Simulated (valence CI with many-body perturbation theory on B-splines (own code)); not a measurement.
**Energy levels of Es⁶⁰⁺**

Computed by configuration interaction combined with many-body perturbation theory (CI+MBPT): three valence electrons over a frozen Dirac-Fock core [Kr], a basis of 7 s, 7 p, 8 d, 6 f, 4 g, 1 h functions for each j, with the one-electron correlation potential Σ1, the two-electron term Σ2, the three-electron term Σ3, Breit, model QED; selected CI, second order for the rest, scaled by the run's own slope (own B-spline code, finite nucleus).

No measured spectrum was set against this ion. As an estimate, large intervals hold to a few tenths of a per cent, small ones and those within an open d or f shell to about a per cent. Excitations out of the core, of the other parity, are not computed and may begin above about 206 eV (a cautious bound); beyond it only levels of the ground parity were kept, without lifetimes.

Levels 1 to 19 of 19, with energies above the lowest level, (4d3/2^3) J=3/2. "Leading %" is the weight of the configuration and term that name the level; weights of strongly mixed levels are sums over their largest components and can fall short. In the jj column 3d3/2^4 stands for four electrons in 3d with j = 3/2. Lifetimes count E1, E2, E3, M1 and M2 decay at the calculated energies, and are blank where another channel may lead or the interval is too uncertain; long ones can be off by a factor of two.

| No. | Configuration | Term | J | E (cm⁻¹) | Leading % | Lifetime | g | Second component | Leading jj |
| --- | --- | --- | --- | --- | --- | --- | --- | --- | --- |
| 1 | 4d³ | ²D | 3/2 | 0 | 43 |  | 0.756 | 39 % 4d³ ⁴F | 4d3/2^3 (100 %) |
| 2 | 4d³ | ⁴F | 5/2 | 651080 | 78 | 169 ns | 1.060 | 19 % 4d³ ²D | 4d3/2^2 4d5/2 (100 %) |
| 3 | 4d³ | ⁴P | 3/2 | 676590 | 38 | 218 ns | 1.151 | 35 % 4d³ ⁴F | 4d3/2^2 4d5/2 (100 %) |
| 4 | 4d³ | ²H | 9/2 | 700620 | 50 |  | 1.022 | 40 % 4d³ ²G | 4d3/2^2 4d5/2 (100 %) |
| 5 | 4d³ | ²G | 7/2 | 703100 | 51 | 122 μs | 1.029 | 25 % 4d³ ⁴F | 4d3/2^2 4d5/2 (99 %) |
| 6 | 4d³ | ⁴P | 1/2 | 703640 | 56 | 587 ns | 1.771 | 44 % 4d³ ²P | 4d3/2^2 4d5/2 (100 %) |
| 7 | 4d³ | ²D | 5/2 | 818670 | 52 | 2.60 μs | 1.199 | 25 % 4d³ ²F | 4d3/2^2 4d5/2 (99 %) |
| 8 | 4d³ | ⁴F | 7/2 | 1343300 | 73 | 101 ns | 1.139 | 25 % 4d³ ²G | 4d3/2 4d5/2^2 (100 %) |
| 9 | 4d³ | ⁴F | 9/2 | 1369600 | 47 | 170 ns | 1.128 | 40 % 4d³ ²H | 4d3/2 4d5/2^2 (100 %) |
| 10 | 4d³ | ⁴P | 3/2 | 1389100 | 40 | 93.3 ns | 1.092 | 36 % 4d³ ²D | 4d3/2 4d5/2^2 (100 %) |
| 11 | 4d³ | ²P | 1/2 | 1404100 | 56 | 137 ns | 1.548 | 44 % 4d³ ⁴P | 4d3/2 4d5/2^2 (100 %) |
| 12 | 4d³ | ⁴P | 5/2 | 1404700 | 48 | 159 ns | 1.335 | 30 % 4d³ ²D | 4d3/2 4d5/2^2 (99 %) |
| 13 | 4d³ | ²H | 11/2 | 1414300 | 100 | 452 ns | 1.082 |  | 4d3/2 4d5/2^2 (100 %) |
| 14 | 4d³ | ²F | 7/2 | 1453400 | 74 | 356 ns | 1.074 | 24 % 4d³ ²G | 4d3/2 4d5/2^2 (100 %) |
| 15 | 4d³ | ²F | 5/2 | 1455500 | 45 | 274 ns | 1.069 | 42 % 4d³ ²D | 4d3/2 4d5/2^2 (99 %) |
| 16 | 4d³ | ²D | 3/2 | 1552100 | 85 | 215 ns | 0.847 | 11 % 4d³ ²P | 4d3/2 4d5/2^2 (99 %) |
| 17 | 4d³ | ²G | 9/2 | 2062100 | 47 |  | 1.176 | 43 % 4d³ ⁴F | 4d5/2^3 (100 %) |
| 18 | 4d³ | ²P | 3/2 | 2122900 | 46 |  | 1.172 | 36 % 4d³ ²D | 4d5/2^3 (99 %) |
| 19 | 4d³ | ²D | 5/2 | 2170000 | 57 |  | 1.177 | 21 % 4d³ ²F | 4d5/2^3 (99 %) |

The ionisation energy to 4d² ³F2 of the next ion comes out as 3949.8 eV (NIST: 3947 ± 10 eV (theoretical)). All 19 levels together are meant to be complete up to 1659700 cm⁻¹.

The calculation behind this took 38 s (wall time) on one thread of Intel Xeon at 2.3 GHz. The host was shared with other jobs.
